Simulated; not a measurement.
Gd II, configuration [Xe] 4f8 6s1 (not the ground configuration). All-electron calculation, scalar-relativistic Kohn-Sham, PBE, spin-polarised, spherical densities, finite nucleus; open shells are filled with parallel spins first (spin-orbit coupling, left out, can overturn this in heavy ions); Fermi nuclear charge, rms radius 5.1569 fm. Program: a radial shooting solver on a logarithmic mesh with Libxc functionals.

Radial electron density D(r) = 4 pi r^2 rho(r):

r (bohr),D(r) (e/bohr),spin D(r)
0.001972,12.10,0.000586
0.002673,18.93,0.000905
0.003623,28.67,0.00134
0.004949,41.98,0.00190
0.006707,57.37,0.00245
0.00909,72.58,0.00276
0.01232,83.17,0.00251
0.01683,84.87,0.00140
0.02281,78.81,-0.0000812
0.03091,75.72,-0.000480
0.0419,87.82,0.00144
0.05724,109.0,0.00295
0.07757,110.2,0.000178
0.1051,89.98,0.0195
0.1425,88.49,0.177
0.1946,99.93,0.761
0.2638,70.86,2.15
0.3575,42.07,4.45
0.4845,49.31,6.49
0.6619,39.99,6.53
0.8971,19.77,4.84
1.216,11.82,2.68
1.648,7.011,0.988
2.251,2.500,0.392
3.051,0.7639,0.392
4.135,0.3190,0.286
5.604,0.09295,0.0910
7.656,0.01015,0.0100
10.38,0.0003048,0.000301

D(r) has 4 maxima, at r = 0.0152, 0.0677, 0.189, 0.517 bohr, and minima at 0.0290, 0.123, 0.372 bohr, inside which lie 1.94, 11.10, 29.37 electrons.

The run behind this took 0.38 s of wall time on one thread (processor not recorded).
